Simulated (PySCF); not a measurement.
# Mayer bond orders and bond lengths

Compound: C6H9S (charge -1).
Numbering: `[CH2:1]=[CH:2][CH2:3][C:4]1([S-:5])[CH2:6][CH2:7]1` (hydrogens: H8, H9 on C1; H10 on C2; H11, H12 on C3; H13, H14 on C6; H15, H16 on C7)

Structure used (GFN2-xTB), in Å, numbered top down from 1:
```xyz
16
C6H9S angstrom
C      2.4234   -0.2403    0.8105
C      1.5512   -0.5927   -0.1186
C      0.5585    0.3136   -0.7526
C     -0.8542   -0.2441   -0.5546
S     -1.2067   -1.6946   -1.5111
C     -1.4413   -0.0884    0.8237
C     -1.9429    0.7682   -0.3064
H      2.5018    0.7787    1.1623
H      3.1014   -0.9478    1.2635
H      1.4814   -1.6202   -0.4514
H      0.6381    1.3259   -0.3373
H      0.7430    0.3595   -1.8311
H     -0.8458    0.3833    1.5981
H     -2.0915   -0.8712    1.1885
H     -1.6972    1.8256   -0.2945
H     -2.9266    0.5535   -0.7005
```

Bond orders from the PBE0/pcSseg-1 density (PySCF). The structure is a single GFN2-xTB conformer in the gas phase; no vibrational or solvent corrections. The pcSseg-1 basis has no diffuse functions, a weakness for an anion. The HOMO energy is positive at this level (+0.30 eV), so the outermost electrons may be held by the finite basis alone.

Where do the orders between heavy atoms depart from those drawn in the SMILES?

The largest departure is 0.136, at C4–S5 (drawn single, 1.136). Drawn single, order above 1.12: C4–S5 (1.136). The SMILES, with its formal charges, is one Lewis structure only.

Give the Mayer order of every bond between heavy atoms, beside its length.

```json
{"bond": "C1–C2", "drawn as": "double", "length (Å)": "1.322", "Mayer order": "1.951"}
{"bond": "C2–C3", "drawn as": "single", "length (Å)": "1.486", "Mayer order": "1.057"}
{"bond": "C3–C4", "drawn as": "single", "length (Å)": "1.532", "Mayer order": "0.992"}
{"bond": "C4–S5", "drawn as": "single", "length (Å)": "1.773", "Mayer order": "1.136"}
{"bond": "C4–C6", "drawn as": "single", "length (Å)": "1.506", "Mayer order": "0.888"}
{"bond": "C6–C7", "drawn as": "single", "length (Å)": "1.504", "Mayer order": "0.979"}
{"bond": "C7–C4", "drawn as": "single", "length (Å)": "1.507", "Mayer order": "0.920"}
```

By pair of heavy elements: C–C: lowest C4–C6 (0.888, 1.506 Å), highest C1–C2 (1.951, 1.322 Å); in 2 of the 15 pairs the longer bond (by over 0.003 Å) has the higher order (by 0.02 or more).

And the bonds to hydrogen?

C–H: 0.92 to 0.96 (9 bonds).

Sum the orders of all bonds at each heavy atom with more than one neighbour and set the sums beside the valence in the SMILES.

C1 3.863 (drawn 4), C2 3.952 (drawn 4), C3 3.912 (drawn 4), C4 3.936 (drawn 4), C6 3.772 (drawn 4), C7 3.798 (drawn 4). Orders between atoms that aren't bonded are not in these sums.

Mayer orders depend on the basis set.

The PBE0/pcSseg-1 NMR shielding run behind this (16 atoms in its input) took 38 s of wall time on one thread (processor not recorded).
